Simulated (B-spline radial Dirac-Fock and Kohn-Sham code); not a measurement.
## Th 5s: cross section and angular parameters

System: atomic thorium in the configuration [Rn] 6d2 7s2; threshold 290.0 eV (tabulated edge). Level of theory: Dirac-Hartree-Slater photoionisation with a Latter tail; cross sections with all multipoles, angular parameters from the dipole term and its interference with E2; a radial finite-basis atomic code.

Input file task.json (cfg lists n, l and occupation; rrms is the nuclear radius in fm):

```json
{"items": [{
  "Z": 90,
  "q": 0,
  "cfg": [[1, 0, 2], [2, 0, 2], [2, 1, 6], [3, 0, 2], [3, 1, 6], [3, 2, 10], [4, 0, 2], [4, 1, 6], [4, 2, 10], [4, 3, 14], [5, 0, 2], [5, 1, 6], [5, 2, 10], [6, 0, 2], [6, 1, 6], [6, 2, 2], [7, 0, 2]],
  "A": 232,
  "rrms": 5.7848,
  "do": "xps",
  "hv": [60.6, 67.7, 67.8, 80, 100, 114.0, 129.0, 158.0, 167.0, 214.0, 300, 414.0, 600, 628.0, 746.0, 851.0, 1200.0, 1210.0, 2000, 2170.0, 2690.0, 2984.4, 3010.0, 3810.0, 6000, 8047.8, 9880.0, 10400.0, 11800.0, 13300.0],
  "edges": {"K": 109651.0, "L1": 20472.0, "L2": 19693.0, "L3": 16300.0, "M1": 5182.0, "M2": 4830.0, "M3": 4046.0, "M4": 3491.0, "M5": 3332.0, "N1": 1330.0, "N2": 1168.0, "N3": 966.4, "N4": 712.1, "N5": 675.2, "N6": 342.4, "N7": 333.1, "O1": 290.0, "O2": 229.0, "O3": 182.0, "O4": 92.5, "O5": 85.4}
}]}
```

Launch: `python xray2_run.py task.json out`

For linearly polarised light dσ/dΩ = σ/(4π) [1 + β P₂(cos θ) + (δ + γ cos²θ) sin θ cos φ], with θ from the polarisation vector and φ the angle between the beam and the projection of the electron momentum on the plane normal to the polarisation.

| hν (eV) | σ (kb) | β | γ |
| --- | --- | --- | --- |
| 300 | 51.1 | 0.522 | -0.022 |
| 414 | 42.4 | 1.076 | 0.251 |
| 600 | 30.6 | 1.399 | 0.469 |
| 628 | 29.1 | 1.426 | 0.489 |
| 746 | 23.9 | 1.507 | 0.550 |
| 851 | 20.3 | 1.554 | 0.582 |
| 1200 | 13.0 | 1.653 | 0.628 |
| 1210 | 12.9 | 1.655 | 0.629 |
| 2000 | 6.10 | 1.739 | 0.586 |
| 2170 | ? | ? | ? |
| 2690 | 3.87 | 1.776 | 0.505 |
| 2984.4 | 3.28 | 1.787 | 0.467 |
| 3010 | 3.23 | 1.787 | 0.464 |
| 3810 | 2.19 | 1.808 | 0.357 |
| 6000 | 1.01 | 1.839 | 0.110 |
| 8047.8 | 0.597 | 1.855 | -0.047 |
| 9880 | 0.408 | 1.863 | -0.134 |
| 10400 | 0.371 | 1.865 | -0.150 |
| 11800 | 0.292 | 1.869 | -0.182 |
| 13300 | 0.232 | 1.873 | -0.197 |

Q: Give the values at 2170 eV.

A: σ = 5.38 kb, β = 1.750, γ = 0.567. For an s subshell δ is negligible.

Values without a named source are computed, but for edge energies of neutral atoms, which are taken from tables.
